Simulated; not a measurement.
`CCC(C(C)=O)C(C)=O` + `[OH][AlH][I]` → `CC[O][AlH][I]` + `CC(=O)CC(C)=O`  (substitution at a C–C bond)

Gas-phase electronic energies from the program, PBE0-D4/def2-TZVP geometries. CBS: MP2 limit from def2 TZ/QZ plus the TZ coupled-cluster correction, frozen cores. DFT in def2-TZVPP. def2 core potentials past Kr. For I outer-core shells are correlated without core-valence functions, which leaves a few kJ/mol of doubt a bond. Each species was taken in one conformer, which may not be the lowest.

```csv
level,ΔE (kcal/mol)
ωB97M-V,11.0
SCS-MP2/def2-QZVPP,11.6
```

(1) What does CCSD(T)/CBS give? (An estimate is asked.)

Largest T1 diagnostic among the species: 0.015.

Answers

(1) The calculation gave: +11.9 kcal/mol. The listed levels differ from it by -0.9, -0.3 kcal/mol.

In def2-TZVPP, CCSD(T) changes the Hartree–Fock value by +6.0 kcal/mol (the triples alone add +0.7 kcal/mol) and MP2 changes it by +7.7 kcal/mol. From PBE to PBE0 (25 % exact exchange), in def2-TZVPP and without D4, ΔE moves by +0.8 kcal/mol. The D4 term adds +2.1 kcal/mol with B3LYP and +1.2 kcal/mol with PBE0; it sums over pairs of atoms, weighted by their polarisabilities, and B3LYP, whose exchange is more repulsive, gets the larger term.

B3LYP here is the variant with VWN-RPA as its local correlation; programs differ in this.

CCSD(T)/CBS has its own doubt, a few kJ/mol and more with outer-core shells, so smaller differences from it don't rank the levels.

Wall times of runs on species here (5 to 21 atoms): PBE0-D4/def2-TZVPP single point (4 runs), 1.6 to 16 s each on 2 to 8 threads, plus one NVIDIA H100 GPU for one of the runs; CCSD(T)/def2-TZVPP single point (4 runs), 17 s to 9.1 min each on 2 to 8 threads, plus one NVIDIA H100 GPU for one of the runs. They ran on various AMD EPYC, Arm Neoverse and Intel Xeon processors. The hosts and some GPUs were shared with other jobs. The program was a development build.
